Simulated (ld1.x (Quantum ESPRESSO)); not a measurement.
**neptunium (Np): excitation energies, all-electron against TM**

* Element: Np
* Generator: ld1.x (Quantum ESPRESSO) 7.5
* Type: norm-conserving Troullier–Martins (Kleinman–Bylander form)
* Functional: PBE
* Relativity: scalar-relativistic
* Frozen core: [Xe] 4f14 5d10 6s2
* Valence charge: 13
* Reference configuration: 5f4 6p6 6d1.5 7s1.5 7p0
* Partial waves: 6p (bound): rc 2.70 bohr; 6d (bound): rc 3.25 bohr; 5f (bound): rc 1.55 bohr; 7s (bound): rc 3.20 bohr
* Local potential: the s channel
* Core correction: Bessel-smoothed model core, default radius (core density twice the valence density)

Energies are relative to the spin-unpolarised reference configuration 5f4 6p6 6d1.5 7s1.5 7p0; without spin polarisation the order of configurations can differ from experiment.

```csv
valence configuration,charge,ΔE all-electron (eV),error AE − PS (meV)
5f4 6p6 6d1 7s1 7p0,+1,5.779,-4.3
5f4 6p6 6d1 7s0 7p0,+2,18.033,-32
5f4 6p6 6d2 7s0 7p0,+1,7.428,-23
5f4 6p6 6d1 7s1.5 7p0,+0.5,1.728,-1.5
5f4 6p6 6d1 7s0 7p2,0,5.719,-643
```

(1) What are ΔE and the potential's error for 5f4 6p6 6d1 7s2 7p0?

(2) What are ΔE and the potential's error for 5f5 6p6 6d0 7s2 7p0?

Answers

(1) ΔE = -1.037 eV all-electron; the error (AE − PS) is -1.8 meV.

(2) ΔE = -2.015 eV all-electron; the error (AE − PS) is -272 meV.

Time and hardware: the run behind this needed 2 s of wall time on one thread (processor not recorded).
